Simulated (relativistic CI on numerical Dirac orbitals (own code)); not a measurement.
**One change at a time: Bh3+**

Base calculation: Dirac-Coulomb-Breit CI, orbitals from a KLI potential per configuration, QED by a radiative potential, valence Slater integrals scaled by 0.85, P86 correlation energy added to each configuration.

CI space (outside the closed core [Xe] 4f14 5d10 5f14 6s2): 6p⁶6d⁴, 6p⁶6d²7s², 6p⁶6d³7p, 6p⁶6d²7s7p, 6p⁶6d³6f, 6p⁶6d³8s, 6p⁶6d³7d, 6p⁶6d²6f², 6p⁶6d²7s8s, 6p⁶6d³8p, 6p⁶6d²7p², 6p⁶6d²6f7s, 6p⁶6d³9s, 6p⁶6d³8d, 6p⁶6d³7f, 6p⁶6d³9p, 6p⁶6d²5g², 6p⁶6d³5g, 6p⁶6d³9d, 6p⁵6d⁵, 6p⁶6d²5g7s, 6p⁶6d²7p8s, 6p⁶6d²6f7p, 6p⁶6d²5g6f. Levels of other configurations are missing.

Variants: (1) self-excluded LDA correlation estimate. Shifts of the energy above 6p⁶6d⁴ ³P0, in cm⁻¹, for the lowest level and the first level of each name with at least 55 % of one term (blank where a level changes its place among those of its configuration and J or its character, or is not in the variant):

| Level | Base | Δ(1) |
| --- | --- | --- |
| 6p⁶6d⁴ ³P0 | 0.0 | 0.0 |
| 6p⁶6d⁴ ⁵D1 | 7514.4 | -3.6 |
| 6p⁶6d⁴ ⁵D2 | 12549.1 | -3.8 |
| 6p⁶6d⁴ ⁵D3 | 15490.3 | -2.4 |
| 6p⁶6d⁴ ³H5 | 28470.3 | -4.8 |
| 6p⁶6d⁴ ³P1 | 28703.6 | +2.5 |
| 6p⁶6d⁴ ³H6 | 30572.4 | -5.2 |
| 6p⁶6d⁴ ³G4 | 32985.8 | -3.0 |
| 6p⁶6d⁴ ³D1 | 42744.8 | +11.0 |
| 6p⁶6d⁴ ³G5 | 42876.9 | -3.7 |
| 6p⁶6d⁴ ¹I6 | 44036.2 | -5.3 |
| 6p⁶6d⁴ ¹S0 | 49164.6 | +61.4 |
| 6p⁶6d⁴ ¹F3 | 51422.2 | +21.2 |
| 6p⁶6d²7s7p ⁵D°0 | 90269.8 | +421.5 |

For a near-neutral ion this model can misplace configurations by up to about 10,000 cm⁻¹ (more where the count of f electrons changes) and terms by 10 to 25 % of their spread. Rates follow the energies as ν³ (E1, M1) or ν⁵ (E2), so they and the lifetimes can be off by large factors. The fine structure of a lone outer electron comes out too small, for d and f at times inverted, and misplaced configurations move strength between like terms.

Ionisation energy from the two ground configurations alone: base 36.99 eV; self-excluded LDA correlation estimate 37.23 eV. The NIST ASD value (semi-empirical) is 37.3 eV.

LS names give the leading component of a level, which can be under half, so a name can repeat, a term be missing and a line seem to break the LS rules.

Of two timed runs behind this, the shorter took 9.4 s of wall time and the longer 9.6 s, on one thread (processor not recorded).
